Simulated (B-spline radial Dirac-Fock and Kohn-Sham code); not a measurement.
## Photoelectron lines of Md⁶⁺ at 2980 eV

System: Md⁶⁺, configuration [Rn] 5f9.

Input file task.json (cfg lists n, l and occupation; rrms is the nuclear radius in fm):

```json
{"items": [{
  "Z": 101,
  "q": 6,
  "cfg": [[1, 0, 2], [2, 0, 2], [2, 1, 6], [3, 0, 2], [3, 1, 6], [3, 2, 10], [4, 0, 2], [4, 1, 6], [4, 2, 10], [4, 3, 14], [5, 0, 2], [5, 1, 6], [5, 2, 10], [5, 3, 9], [6, 0, 2], [6, 1, 6]],
  "A": 258,
  "rrms": 5.8921,
  "do": ["binding", "quiet", "photo", "scan"],
  "hv": [28.3, 45.5, 79.3, 114.0, 213.0, 277.0, 755.0, 1420.0, 1560.0, 1900.0, 2140.0, 2150.0, 2630.0, 2980.0, 3520.0, 3660.0, 10000.0, 14200.0, 15800.0, 20000.0, 28100.0, 34900.0, 38800.0, 103000.0]
}]}
```

Launch: `python xray_run.py task.json out`

These are calculated numbers from a B-spline atomic structure program; the model is independent-particle photoionisation in a Dirac-Hartree-Slater potential with a Latter tail, all multipoles, thresholds from Dirac-Fock ΔSCF. The asymmetry parameter β is from the dipole term alone. Kinetic energies are from the vacuum level. Open shells are spread statistically over j, without multiplet splitting.

The last column is dσ/dΩ = σ/(4π) · [1 + β P₂(cos θ)] at θ = 90° from the polarisation vector of linearly polarised light.

| subshell | electrons | binding (eV) | kinetic (eV) | σ (kb) | β | dσ/dΩ (kb/sr) |
| --- | --- | --- | --- | --- | --- | --- |
| N1 (4s) | 2 | 2132.7 | 847.3 | 11.8 | 1.34 | 0.312 |
| N2 (4p1/2) | 2 | 1929.0 | 1051.0 | 11.9 | 1.14 | 0.408 |
| N3 (4p3/2) | 4 | 1531.2 | 1448.8 | 48.4 | 1.19 | 1.55 |
| N4 (4d3/2) | 4 | 1212.3 | 1767.7 | 65.5 | 1.03 | 2.53 |
| N5 (4d5/2) | 6 | 1142.0 | 1838.0 | ? | ? | ? |
| N6 (4f5/2) | 6 | 720.5 | 2259.5 | 67.6 | 1.06 | 2.52 |
| N7 (4f7/2) | 8 | 701.5 | 2278.5 | 84.2 | 1.06 | 3.16 |
| O1 (5s) | 2 | 576.3 | 2403.7 | 4.19 | 1.50 | 0.0834 |
| O2 (5p1/2) | 2 | 489.7 | 2490.3 | 4.29 | 1.54 | 0.0777 |
| O3 (5p3/2) | 4 | 386.8 | 2593.2 | 13.6 | 1.44 | 0.303 |
| O4 (5d3/2) | 4 | 257.5 | 2722.5 | 14.4 | 1.26 | 0.422 |
| O5 (5d5/2) | 6 | 241.9 | 2738.1 | 20.1 | 1.41 | 0.469 |
| O6 (5f5/2) | 3.86 | 99.06 | 2880.9 | 5.77 | 1.14 | 0.198 |
| O7 (5f7/2) | 5.14 | 96.44 | 2883.6 | 7.11 | 1.12 | 0.249 |
| P1 (6s) | 2 | 154.2 | 2825.8 | 1.01 | 1.52 | 0.0192 |
| P2 (6p1/2) | 2 | 123.3 | 2856.7 | 0.939 | 1.60 | 0.0150 |
| P3 (6p3/2) | 4 | 102.0 | 2878.0 | 2.71 | 1.48 | 0.0560 |

Question: What are σ and β for N5 (4d5/2)?

Answer: σ = 93.5 kb, the largest of all subshells and 20 % of the total, and β = 1.26, which gives dσ/dΩ = 2.76 kb/sr.

Run: 6.4 s of CPU time on 1 thread of Neoverse-V1 (shared host), peak memory 0.44 GiB.
